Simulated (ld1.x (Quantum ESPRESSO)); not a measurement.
## Varying the TM semilocal potential for plutonium

Base potential:

```
Element                 : plutonium (Pu)
Generator               : ld1.x (Quantum ESPRESSO) 7.5
Type                    : norm-conserving Troullier–Martins (semilocal form)
Functional              : PBEsol
Relativity              : scalar-relativistic
Frozen core             : [Xe] 4f14 5d10
Valence charge          : 16
Reference configuration : 5f5 6s2 6p6 6d0 7s0 7p0 (charge +3)
Partial waves           : 6s (bound): rc 2.15 bohr; 6p (bound): rc 1.60 bohr; 6d (bound, empty): rc 3.85 bohr; 5f (bound): rc 1.60 bohr
Local potential         : the f channel
Core correction         : Bessel-smoothed model core inside 1.40 bohr
```

Cutoffs, loose and tight: the cutoffs (Ry, on a coarse ladder) from which the occupation-weighted sum of valence levels, in a spherical-Bessel basis at the reference potential, stays within 10 and 1 mRy of its value at 400 Ry. They do not see the model core or the augmentation charge, which bear on the density cutoff. Test errors are all-electron minus pseudo excitation energies from the reference, over the configurations 5f6 6s2 6p6 6d0 7s2 7p0; 5f6 6s2 6p6 6d0 7s1 7p0; 5f6 6s2 6p6 6d0 7s0 7p0; 5f6 6s2 6p6 6d0 7s0 7p2; 5f6 6s2 6p6 6d0.5 7s1.5 7p0; 5f5 6s2 6p6 6d0 7s2 7p0; 5f6 6s2 6p6 6d0 7s1.5 7p0. A dash means not determined; rows that change the core or the reference have their own tests. The largest error is taken over the tests solved by every variant that gives reliable tests at all: 5f5 6s2 6p6 6d0 7s2 7p0; 5f6 6s2 6p6 6d0 7s0 7p0; 5f6 6s2 6p6 6d0 7s1 7p0; 5f6 6s2 6p6 6d0 7s1.5 7p0; 5f6 6s2 6p6 6d0 7s2 7p0.

In the semilocal form every listed channel keeps its own potential, so the choice of the local channel does not act on these tests. It acts once the file is put into the separable form.

A semilocal file is local in each channel, so a ghost entry of none says nothing of the separable form that plane-wave codes build from it.

| change | outcome | cutoff, loose | cutoff, tight | bound ghosts | largest test error (meV) |
| --- | --- | --- | --- | --- | --- |
| base | generated | 100 Ry | 120 Ry | none | +2869 |
| form changed from semilocal to separable (Kleinman–Bylander), still TM; local potential the s channel | generated | 100 Ry | 120 Ry | none | +2874 |
| core correction none | generated | 100 Ry | 120 Ry | none | +2916 |
| functional LDA (PZ) | generated | 100 Ry | 120 Ry | none | +2899 |
| reference 5f6 6s2 6p6 6d0 7s0 7p0 | generated | 100 Ry | 120 Ry | none | +3100 over the solved tests; 1 of 7 tests not solved or not reliable |
| wave 6d (bound): rc 3.85 bohr becomes 6d (bound): rc 3.86 bohr | generated | 100 Ry | 120 Ry | none | +2869 |
| wave 6s (bound): rc 2.15 bohr becomes 6s (bound): rc 1.50 bohr | generated | 100 Ry | 120 Ry | none | +215 |
| wave 5f (bound): rc 1.60 bohr becomes 5f (bound): rc 2.20 bohr | generated | 80 Ry | 100 Ry | none | +2850 |
| local potential the s channel | generated | 100 Ry | 120 Ry | none | +2869 |
| all radii but the core radius scaled by about 0.86 (s 1.84, p 1.38, d 3.32, f 1.38 bohr) | generated | 120 Ry | 200 Ry | none | +899 |
| all radii but the core radius scaled by about 1.12 (s 2.40, p 1.78, d 4.30, f 1.78 bohr) | generated | 100 Ry | 110 Ry | none | +5967 |
| wave 6p (bound): rc 1.60 bohr becomes 6p (bound): rc 2.00 bohr | generated | 100 Ry | 120 Ry | none | +2871 |

Task: What comes out with this change to the base: wave 6p (bound): rc 1.60 bohr becomes 6p (bound): rc 1.40 bohr?

Result: outcome: generated; cutoff, loose: 110 Ry; cutoff, tight: 200 Ry; bound ghosts: none; largest test error (meV): +2875.

Timing: 13 timed runs behind this took 2.6 to 5.5 s of wall time each (median 2.7 s), on one thread (processor not recorded).
